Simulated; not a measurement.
Nudged elastic band run: C2H4BCl2N

Input:

```yaml
crystal:
  periodic: [false, false, false]
  atoms:
    - { symbol: C, position_ang: [0.26225, -1.653252, 0.023668] }
    - { symbol: B, position_ang: [0.53402, -0.196824, -0.501878] }
    - { symbol: Cl, position_ang: [1.523602, 0.056983, -1.973395] }
    - { symbol: "N", position_ang: [0.074609, 0.936993, 0.152069] }
    - { symbol: C, position_ang: [-0.558676, 1.907145, 0.569215] }
    - { symbol: Cl, position_ang: [-2.155998, 2.39432, -0.035631] }
    - { symbol: H, position_ang: [-0.217933, -2.252885, -0.768445] }
    - { symbol: H, position_ang: [-0.373117, -1.680517, 0.921401] }
    - { symbol: H, position_ang: [1.217762, -2.155202, 0.25411] }
    - { symbol: H, position_ang: [-0.223519, 2.592039, 1.361787] }
basis:
  gaussian: { orbitals: def2-SVP }
hamiltonian:
  xc: b3lyp
neb:
  order_check: false
  images: 7
  f_tol: 0.05
  max_iterations: 60
  final_atoms:
    - { symbol: C, position_ang: [0.33568346, -1.53823527, 0.15831501] }
    - { symbol: B, position_ang: [0.42343041, -0.11033128, -0.47900156] }
    - { symbol: Cl, position_ang: [1.43559683, 0.18005777, -1.88572508] }
    - { symbol: "N", position_ang: [-0.35161617, 0.98673703, 0.09782518] }
    - { symbol: C, position_ang: [-0.36675572, 2.24362946, -0.36056296] }
    - { symbol: Cl, position_ang: [-1.45044293, 3.19096759, 0.66567017] }
    - { symbol: H, position_ang: [-0.0977358, -2.24337372, -0.57332591] }
    - { symbol: H, position_ang: [-0.26800071, -1.58614921, 1.07819942] }
    - { symbol: H, position_ang: [1.34511127, -1.9239345, 0.38021778] }
    - { symbol: H, position_ang: [-0.92227063, 0.74943213, 0.92128896] }
  initial_path:
    images:
      - { positions_ang: [[0.26225, -1.653252, 0.023668], [0.53402, -0.196824, -0.501878], [1.523602, 0.056983, -1.973395], [0.074609, 0.936993, 0.152069], [-0.558676, 1.907145, 0.569215], [-2.155998, 2.39432, -0.035631], [-0.217933, -2.252885, -0.768445], [-0.373117, -1.680517, 0.921401], [1.217762, -2.155202, 0.25411], [-0.223519, 2.592039, 1.361787]] }
      - { positions_ang: [[0.28958625, -1.67698345, 0.03755234], [0.51443706, -0.19491829, -0.46963774], [1.60616994, 0.12172718, -1.84053762], [-0.07260678, 0.90740987, 0.12751694], [-0.559246, 1.94298787, 0.36595327], [-2.0724681, 2.58065008, 0.06196909], [-0.31651446, -2.21765692, -0.65267248], [-0.18560548, -1.69848981, 0.98093318], [1.20758981, -2.18536694, 0.11383408], [-0.32834224, 2.36944041, 1.27798994]] }
      - { positions_ang: [[0.3169225, -1.7007149, 0.05143669], [0.49485412, -0.19301258, -0.43739749], [1.68873788, 0.18647135, -1.70768024], [-0.21982256, 0.87782674, 0.10296488], [-0.55981601, 1.97883073, 0.16269154], [-1.98893819, 2.76698017, 0.15956918], [-0.41509592, -2.18242884, -0.53689997], [0.00190604, -1.71646261, 1.04046535], [1.19741761, -2.21553188, -0.02644183], [-0.43316547, 2.14684181, 1.19419288]] }
      - { positions_ang: [[0.34425875, -1.72444635, 0.06532103], [0.47527118, -0.19110687, -0.40515723], [1.77130582, 0.25121553, -1.57482285], [-0.36703834, 0.84824361, 0.07841282], [-0.56038601, 2.0146736, -0.04057019], [-1.90540829, 2.95331025, 0.25716927], [-0.51367738, -2.14720075, -0.42112745], [0.18941756, -1.73443542, 1.09999753], [1.18724542, -2.24569682, -0.16671775], [-0.53798871, 1.92424322, 1.11039582]] }
      - { positions_ang: [[0.371595, -1.74817781, 0.07920538], [0.45568824, -0.18920116, -0.37291698], [1.85387376, 0.3159597, -1.44196547], [-0.51425412, 0.81866048, 0.05386076], [-0.56095601, 2.05051647, -0.24383193], [-1.82187839, 3.13964034, 0.35476936], [-0.61225884, -2.11197267, -0.30535493], [0.37692908, -1.75240822, 1.15952971], [1.17707322, -2.27586176, -0.30699366], [-0.64281194, 1.70164463, 1.02659876]] }
      - { positions_ang: [[0.36261711, -1.69569217, 0.09898278], [0.44762378, -0.16948369, -0.39943812], [1.74930453, 0.28198422, -1.55290537], [-0.47359463, 0.86067962, 0.06485187], [-0.51240594, 2.09879472, -0.27301468], [-1.72901952, 3.15247215, 0.43249456], [-0.48362808, -2.14482293, -0.37234768], [0.21569663, -1.71084347, 1.13919714], [1.21908273, -2.18787995, -0.1351908], [-0.71267661, 1.4635915, 1.00027131]] }
      - { positions_ang: [[0.35363923, -1.64320654, 0.11876019], [0.43955933, -0.14976622, -0.42595927], [1.6447353, 0.24800874, -1.66384528], [-0.43293514, 0.90269876, 0.07584297], [-0.46385587, 2.14707297, -0.30219744], [-1.63616066, 3.16530397, 0.51021976], [-0.35499732, -2.1776732, -0.43934042], [0.05446418, -1.66927872, 1.11886456], [1.26109224, -2.09989813, 0.03661206], [-0.78254128, 1.22553838, 0.97394386]] }
      - { positions_ang: [[0.34466134, -1.59072091, 0.1385376], [0.43149487, -0.13004875, -0.45248042], [1.54016606, 0.21403325, -1.77478518], [-0.39227566, 0.94471789, 0.08683408], [-0.4153058, 2.19535121, -0.3313802], [-1.54330179, 3.17813578, 0.58794497], [-0.22636656, -2.21052346, -0.50633316], [-0.10676826, -1.62771397, 1.09853199], [1.30310176, -2.01191631, 0.20841492], [-0.85240596, 0.98748525, 0.94761641]] }
      - { positions_ang: [[0.33568346, -1.53823527, 0.15831501], [0.42343041, -0.11033128, -0.47900156], [1.43559683, 0.18005777, -1.88572508], [-0.35161617, 0.98673703, 0.09782518], [-0.36675572, 2.24362946, -0.36056296], [-1.45044293, 3.19096759, 0.66567017], [-0.0977358, -2.24337372, -0.57332591], [-0.26800071, -1.58614921, 1.07819942], [1.34511127, -1.9239345, 0.38021778], [-0.92227063, 0.74943213, 0.92128896]] }
```

Run as:

```bash
$ dft run input.yaml --threads 2 --pin off --max-ram 3072MiB --backend cpu --events-out ev --progress --plain --runs-dir out
```

Output, in part (warnings, iteration lines, the closing report on the highest movable image, with atoms numbered from 0):

```
NEB end point (image 0): max|allowed force component| = 1.611e-2 eV/Å (the criterion of neb.relax_end_points is 1.000e-2)
NEB end point (image 8): max|allowed force component| = 1.134e-2 eV/Å (the criterion of neb.relax_end_points is 1.000e-2)
NEB iter   1: max|band force component| = 1.150e1 eV/Å  barrier→ = 5.9053 eV  barrier← = 4.2854 eV  Δτ_max = 0.1999 Å  (258 SCF iters)
NEB iter   2: max|band force component| = 3.055e0 eV/Å  barrier→ = 4.7460 eV  barrier← = 3.1261 eV  Δτ_max = 0.1984 Å  (252 SCF iters)
NEB iter   3: max|band force component| = 5.980e0 eV/Å  barrier→ = 4.5792 eV  barrier← = 2.9593 eV  Δτ_max = 0.1032 Å  (248 SCF iters)
NEB iter   4: max|band force component| = 3.738e0 eV/Å  barrier→ = 4.4368 eV  barrier← = 2.8168 eV  Δτ_max = 0.1000 Å  (217 SCF iters)
NEB iter   5: max|band force component| = 1.512e0 eV/Å  barrier→ = 4.3859 eV  barrier← = 2.7660 eV  Δτ_max = 0.1940 Å  (222 SCF iters)
NEB iter   6: max|band force component| = 8.703e0 eV/Å  barrier→ = 4.2310 eV  barrier← = 2.6111 eV  Δτ_max = 0.1032 Å  (231 SCF iters)
NEB iter   7: max|band force component| = 1.159e0 eV/Å  barrier→ = 4.0486 eV  barrier← = 2.4287 eV  Δτ_max = 0.1982 Å  (223 SCF iters)
NEB iter   8: max|band force component| = 1.073e0 eV/Å  barrier→ = 3.5337 eV  barrier← = 1.9138 eV  Δτ_max = 0.2000 Å  (230 SCF iters)
NEB iter   9: max|band force component| = 1.347e0 eV/Å  barrier→ = 3.0086 eV  barrier← = 1.3886 eV  Δτ_max = 0.1001 Å  (225 SCF iters)
NEB iter  10: max|band force component| = 1.124e0 eV/Å  barrier→ = 2.8559 eV  barrier← = 1.2360 eV  Δτ_max = 0.1018 Å  (213 SCF iters)
NEB iter  11: max|band force component| = 1.038e0 eV/Å  barrier→ = 2.8720 eV  barrier← = 1.2520 eV  Δτ_max = 0.0501 Å  (216 SCF iters)
NEB iter  12: max|band force component| = 6.361e-1 eV/Å  barrier→ = 2.8870 eV  barrier← = 1.2671 eV  Δτ_max = 0.0502 Å  (215 SCF iters)
NEB iter  13: max|band force component| = 5.126e-1 eV/Å  barrier→ = 2.8986 eV  barrier← = 1.2786 eV  Δτ_max = 0.0872 Å  (220 SCF iters)
NEB iter  14: max|band force component| = 9.879e-1 eV/Å  barrier→ = 2.8898 eV  barrier← = 1.2699 eV  Δτ_max = 0.0441 Å  (213 SCF iters)
NEB iter  15: max|band force component| = 6.986e-1 eV/Å  barrier→ = 2.8769 eV  barrier← = 1.2570 eV  Δτ_max = 0.0444 Å  (221 SCF iters)
NEB iter  16: max|band force component| = 4.798e-1 eV/Å  barrier→ = 2.8532 eV  barrier← = 1.2333 eV  CI = image 5  Δτ_max = 0.0442 Å  (219 SCF iters)
NEB iter  17: max|band force component| = 2.837e0 eV/Å  barrier→ = 2.8637 eV  barrier← = 1.2438 eV  CI = image 3  Δτ_max = 0.0438 Å  (221 SCF iters)
NEB iter  18: max|band force component| = 2.591e0 eV/Å  barrier→ = 3.0598 eV  barrier← = 1.4399 eV  CI = image 3  Δτ_max = 0.0882 Å  (221 SCF iters)
NEB iter  19: max|band force component| = 1.776e0 eV/Å  barrier→ = 3.3960 eV  barrier← = 1.7760 eV  CI = image 3  Δτ_max = 0.1781 Å  (222 SCF iters)
NEB iter  20: max|band force component| = 9.063e-1 eV/Å  barrier→ = 3.6681 eV  barrier← = 2.0482 eV  CI = image 3  Δτ_max = 0.1871 Å  (228 SCF iters)
NEB iter  21: max|band force component| = 1.716e0 eV/Å  barrier→ = 3.6270 eV  barrier← = 2.0071 eV  CI = image 3  Δτ_max = 0.1006 Å  (228 SCF iters)
NEB iter  22: max|band force component| = 8.390e-1 eV/Å  barrier→ = 3.5945 eV  barrier← = 1.9746 eV  CI = image 3  Δτ_max = 0.2000 Å  (220 SCF iters)
NEB iter  23: max|band force component| = 6.065e-1 eV/Å  barrier→ = 3.5829 eV  barrier← = 1.9630 eV  CI = image 3  Δτ_max = 0.1949 Å  (224 SCF iters)
NEB iter  24: max|band force component| = 1.763e0 eV/Å  barrier→ = 3.5725 eV  barrier← = 1.9526 eV  CI = image 3  Δτ_max = 0.1022 Å  (233 SCF iters)
NEB iter  25: max|band force component| = 6.657e-1 eV/Å  barrier→ = 3.5659 eV  barrier← = 1.9460 eV  CI = image 3  Δτ_max = 0.2000 Å  (224 SCF iters)
NEB iter  26: max|band force component| = 6.449e-1 eV/Å  barrier→ = 3.5631 eV  barrier← = 1.9432 eV  CI = image 3  Δτ_max = 0.0983 Å  (225 SCF iters)
NEB iter  27: max|band force component| = 2.377e-1 eV/Å  barrier→ = 3.5618 eV  barrier← = 1.9419 eV  CI = image 3  Δτ_max = 0.1879 Å  (226 SCF iters)
NEB iter  28: max|band force component| = 2.168e0 eV/Å  barrier→ = 3.5608 eV  barrier← = 1.9409 eV  CI = image 3  Δτ_max = 0.1013 Å  (234 SCF iters)
NEB iter  29: max|band force component| = 1.087e0 eV/Å  barrier→ = 3.5595 eV  barrier← = 1.9396 eV  CI = image 3  Δτ_max = 0.1021 Å  (228 SCF iters)
NEB iter  30: max|band force component| = 1.550e0 eV/Å  barrier→ = 3.5581 eV  barrier← = 1.9382 eV  CI = image 3  Δτ_max = 0.0501 Å  (222 SCF iters)
NEB iter  31: max|band force component| = 1.261e0 eV/Å  barrier→ = 3.5568 eV  barrier← = 1.9369 eV  CI = image 3  Δτ_max = 0.0500 Å  (224 SCF iters)
NEB iter  32: max|band force component| = 3.169e-1 eV/Å  barrier→ = 3.5556 eV  barrier← = 1.9357 eV  CI = image 3  Δτ_max = 0.0995 Å  (222 SCF iters)
NEB iter  33: max|band force component| = 9.061e-1 eV/Å  barrier→ = 3.5545 eV  barrier← = 1.9346 eV  CI = image 3  Δτ_max = 0.0500 Å  (222 SCF iters)
NEB iter  34: max|band force component| = 4.072e-1 eV/Å  barrier→ = 3.5538 eV  barrier← = 1.9338 eV  CI = image 3  Δτ_max = 0.0500 Å  (226 SCF iters)
NEB iter  35: max|band force component| = 2.371e-1 eV/Å  barrier→ = 3.5532 eV  barrier← = 1.9332 eV  CI = image 3  Δτ_max = 0.0500 Å  (222 SCF iters)
NEB iter  36: max|band force component| = 2.530e-1 eV/Å  barrier→ = 3.5527 eV  barrier← = 1.9327 eV  CI = image 3  Δτ_max = 0.0250 Å  (226 SCF iters)
NEB iter  37: max|band force component| = 1.483e-1 eV/Å  barrier→ = 3.5523 eV  barrier← = 1.9324 eV  CI = image 3  Δτ_max = 0.0250 Å  (229 SCF iters)
NEB iter  38: max|band force component| = 1.463e-1 eV/Å  barrier→ = 3.5520 eV  barrier← = 1.9320 eV  CI = image 3  Δτ_max = 0.0125 Å  (223 SCF iters)
NEB iter  39: max|band force component| = 1.076e-1 eV/Å  barrier→ = 3.5518 eV  barrier← = 1.9319 eV  CI = image 3  Δτ_max = 0.0125 Å  (187 SCF iters)
NEB iter  40: max|band force component| = 1.702e-1 eV/Å  barrier→ = 3.5517 eV  barrier← = 1.9317 eV  CI = image 3  Δτ_max = 0.0063 Å  (189 SCF iters)
NEB iter  41: max|band force component| = 4.934e-2 eV/Å  barrier→ = 3.5516 eV  barrier← = 1.9317 eV  CI = image 3  Δτ_max = 0.0000 Å  (393 SCF iters)
Total energy: -29339.11353157 eV, -1078.1925355198 hartree
Atom 0 at     0.258663    -1.545179     0.053784 Å, force    -0.006088     0.001352    -0.001987 eV/Å
Atom 1 at     0.478335    -0.075495    -0.439100 Å, force     0.006061     0.004143     0.005686 eV/Å
Atom 2 at     1.353722     0.268933    -1.943121 Å, force    -0.000878    -0.000111    -0.000507 eV/Å
Atom 3 at     0.067298     1.054320     0.339986 Å, force    -0.016911    -0.004214    -0.008983 eV/Å
Atom 4 at    -0.635724     2.119529     0.583122 Å, force     0.006689    -0.001441     0.004869 eV/Å
Atom 5 at    -1.960453     2.505822    -0.554308 Å, force     0.000805     0.001049     0.000320 eV/Å
Atom 6 at    -0.412952    -2.061813    -0.655500 Å, force     0.003930    -0.001144     0.000300 eV/Å
Atom 7 at    -0.189198    -1.610334     1.056470 Å, force    -0.000823    -0.000809    -0.000502 eV/Å
Atom 8 at     1.204221    -2.112459     0.045107 Å, force     0.002538     0.000172     0.002398 eV/Å
Atom 9 at    -0.080912     1.405475     1.516459 Å, force     0.004675     0.001002    -0.001594 eV/Å
Dipole moment:     0.087236    -0.483223     0.242500 e Å
```

The run converged. The profile has 2 maxima (images 3, 7) with wells between them (image 5): this band takes more than one step, which may be the mechanism or a detour left from its start path. Neighbouring images differ by up to 2.4 eV, so the band resolves the path poorly. The order of the stationary point at the top wasn't checked. The orbitals stay closed-shell, which can raise the energy where a bond breaks towards radicals; this wasn't checked here.

Final band (atoms are numbered from 1 in the order of the input):

```tsv
image	path coordinate (Å)	energy (kJ/mol)	C5–H10 (Å)	N4–H10 (Å)
0	0.00	0.0	1.10	2.07
1	0.63	4.6	1.10	2.05
2	1.27	108.0	1.10	1.77
3	1.90	342.7	1.30	1.24
4	3.07	185.6	1.92	1.02
5	4.23	180.8	1.92	1.02
6	5.39	213.3	1.89	1.02
7	6.54	221.0	2.11	1.03
8	7.69	156.3	2.05	1.03
```

Time of the run: 7.5 min on 2 threads of Intel(R) Xeon(R) 6975P-C (Granite Rapids), with other jobs on the host, peak memory 0.32 GiB.
